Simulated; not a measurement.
Reactions of `[CH3][AlH][S]C`.

Gas-phase electronic energies from the program, PBE0-D4/def2-TZVP geometries. CBS: MP2 limit from def2 TZ/QZ plus the TZ coupled-cluster correction, frozen cores. This one scheme is used for every species. No spin–orbit coupling; open shells (•) take unrestricted orbitals. For Br, Ge outer-core shells are correlated without core-valence functions, which leaves a few kJ/mol of doubt a bond. Scalar relativity is left out up to krypton. One conformer a species, not always the lowest. Close contacts that the SMILES don't draw, and that count in the energies: S···Al 2.56 Å in `[CH3][AlH][O]CS`.

Order these by ΔE at CCSD(T)/CBS, lowest first. (An estimate is asked.)
A. `[CH3][AlH][S]C` + `C=CBr` → `C=[C](Br)[AlH][CH3]` + CH₃SH
B. `[CH3][AlH][S]C` + `F[CH]1[NH][AlH]1` → `C[S][AlH][F]` + `C[CH]1[NH][AlH]1`
C. `[CH3][AlH][S]C` + `[OH]`• → `[CH3][Al][S]C`• + H₂O
D. `[CH3][AlH][S]C` + `OCS` → `[CH3][AlH][O]CS` + CH₃SH
E. `[CH3][AlH][S]C` + `[CH3][GeH]([SiH3])[Cl]` → `C[S][AlH][Cl]` + `[CH3][GeH]([CH3])[SiH3]`
F. `[CH3][AlH][S]C` + `NC[SiH3]` → `[CH3][AlH][NH]C[SiH3]` + CH₃SH
G. `[CH3][AlH][S]C` + `NBO` → `[CH3][AlH][O]BN` + CH₃SH
H. `[CH3][AlH][S]C` + `[GeH3][SiH]1BO1` → `C[S][AlH2]` + `CB1O[SiH]1[GeH3]`

B (-199.7 kJ/mol), C (-160.0 kJ/mol), E (-72.6 kJ/mol), D (-50.8 kJ/mol), G (-29.4 kJ/mol), H (-13.8 kJ/mol), F (+16.2 kJ/mol), A (+94.3 kJ/mol).

Largest T1 diagnostic: 0.015, for `[GeH3][SiH]1BO1`.

Wall-clock times of runs on species here (2 to 15 atoms): PBE0-D4/def2-TZVP relaxation (22 runs), 0.8 s to 3.6 min each on 2 to 4 threads, plus one NVIDIA H100 GPU for one of the runs; PBE0-D4/def2-TZVP vibrational analysis (18 runs), 0.8 s to 4.1 min each on 2 to 4 threads. They ran on various AMD EPYC, Arm Neoverse and Intel Xeon processors (where recorded). Some hosts and some GPUs were shared with other jobs. The program was a development build.
